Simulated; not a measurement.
Pu3+, configuration [Rn] 5f5. All-electron calculation, Dirac Kohn-Sham, PBEsol, spin-unpolarised, spherical densities, finite nucleus; open shells fill j = l - 1/2 first; Fermi nuclear charge, rms radius 5.8948 fm. Program: a radial shooting solver on a logarithmic mesh with Libxc functionals.

X-ray form factor f0, the Fourier transform of the density (f0(0) = 91):

| sin(theta)/lambda (1/angstrom) | f0 (electrons) |
|---|---|
| 0.05 | 90.074 |
| 0.1 | 87.480 |
| 0.15 | 83.689 |
| 0.2 | 79.271 |
| 0.25 | 74.724 |
| 0.3 | 70.373 |
| 0.4 | 62.769 |
| 0.5 | 56.559 |
| 0.6 | 51.341 |
| 0.8 | 42.900 |
| 1 | 36.446 |
| 1.25 | 30.224 |
| 1.5 | 25.267 |
| 2 | 18.342 |

Time and hardware: the run behind this took 0.27 s on one thread (processor not recorded).
